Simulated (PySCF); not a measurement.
**Ionisation energy of Th⁸³⁺ by level of theory**

Th⁸³⁺ [He] 2s2 2p3 (4S) → Th⁸⁴⁺ [He] 2s2 2p2 (3P), as a difference of total energies. Computed with PySCF 2.14 in an uncontracted even-tempered set (17 s from 71 bohr⁻², ratio 2.2; 10 p from 93 bohr⁻², ratio 2.2; 5 d from 340 bohr⁻², ratio 2.4; 5 f from 510 bohr⁻², ratio 2.4; 4 g from 760 bohr⁻², ratio 2.4), with the non-relativistic Hamiltonian (point nucleus). Correlated levels: nothing frozen; virtual orbitals above 40 to 60 times the deepest correlated orbital energy dropped. The calculations carry no spin-orbit coupling.

| method | ionisation energy (eV) |
| --- | --- |
| UHF | 24929.9 |
| LDA | 24918.7 |
| PBE | 24921.6 |
| PBE0 | 24924.0 |
| r2SCAN | 24929.6 |
| B97-3 | 24922.9 |
| TPSSh | 24922.2 |
| MP2 (all electrons) | 24927.2 |
| SCS-MP2 (all electrons) | 24926.2 |

Q: How much does correlation contribute at MP2 (all electrons)?

A: 24927.2 − (24929.9) = -2.7 eV, measured against UHF.

Spin-orbit coupling is strong in these open shells (close to jj coupling). The scalar numbers leave it out and a first-order estimate fails, so it can dominate the gap to the real levels.

All relativistic terms are absent from these numbers, so their closeness to the reference says little about the methods.

For comparison: 25360 ± 190 eV (theoretical estimate listed by NIST; NIST Atomic Spectra Database, ionization energies).
